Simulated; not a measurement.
Q: These are the eigenvalues of the occupied orbitals of an atom or ion with whole-number occupations (Ry). Calculated with a radial shooting solver on a logarithmic mesh with Libxc functionals: Dirac Kohn-Sham, PBE, spin-unpolarised, spherical densities, finite nucleus; Fermi nuclear charge, rms radius of each element as measured or else 0.836 A^(1/3) + 0.57 fm.

1s1/2: -14767.34
2s1/2: -3026.979
2p1/2: -2957.068
2p3/2: -2074.109
3s1/2: -814.3962
3p1/2: -778.5165
3p3/2: -564.4065
3d3/2: -506.5963
3d5/2: -470.8878
4s1/2: -234.6891
4p1/2: -216.7416
4p3/2: -155.3942
4d3/2: -127.1652
4d5/2: -117.4600
4f5/2: -80.46673
4f7/2: -77.59490
5s1/2: -61.97238
5p1/2: -53.81756
5p3/2: -36.04246
5d3/2: -24.08375
5d5/2: -21.59931
6s1/2: -11.79573
6p1/2: -8.77307
5f5/2: -7.41762
5f7/2: -6.87597
6p3/2: -4.91351
6d3/2: -1.43404
7s1/2: -1.11990
6d5/2: -1.11697
7p1/2: -0.48697
7p3/2: -0.18538

Which element is it, and in what charge state? The configuration may be excited. Open shells, if any, are shared by 2j + 1.

A: Z = 114, flerovium, charge 0: Fl in [Rn] 5f14 6d10 7s2 7p2. The list shows which subshells hold electrons but not how many an open one holds; the 1s level, -7383.7 hartree, gives Z - s = 121.5 by -(Z - s)^2/2, which with screening and relativity narrows Z to a few neighbours, and the depths of the outer levels then fix element, charge and occupations together.

Run time: the run behind this needed 0.29 s of wall time on one thread (processor not recorded).
